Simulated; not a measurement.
The gradient vanishes at this geometry of Cl3HHfO (charge +1), reached from a start meant as [HfCl3(OH)]+.

```xyz
6

Hf     0.5009    -0.2317    -0.2766
Cl     2.4619     1.0043    -0.4015
Cl    -1.7424     1.1954    -0.3754
Cl     0.4082    -2.2874    -1.3511
O      0.4512    -0.7215     1.5260
H     -2.0799     1.0408     0.8786
```
Charge +1, spin multiplicity 2.

### Question
Minimum or saddle, according to PBE/def2-TZVP with def2 ECPs, unrestricted?

### Answer
Minimum. Vibrational wavenumbers (cm⁻¹): 50, 56, 73, 99, 114, 166 (the lowest ones). Another start of this set ends 160.6 kJ/mol lower at this level (the intended structure, bonds Hf1–Cl2, Hf1–Cl3, Hf1–Cl4, Hf1–O5, O5–H6; Cs). At this point <S²> = 0.76. Spin–orbit coupling is left out, which matters for heavy atoms. The multiplicity was held at 2; other spin states were not compared, and one may lie lower.
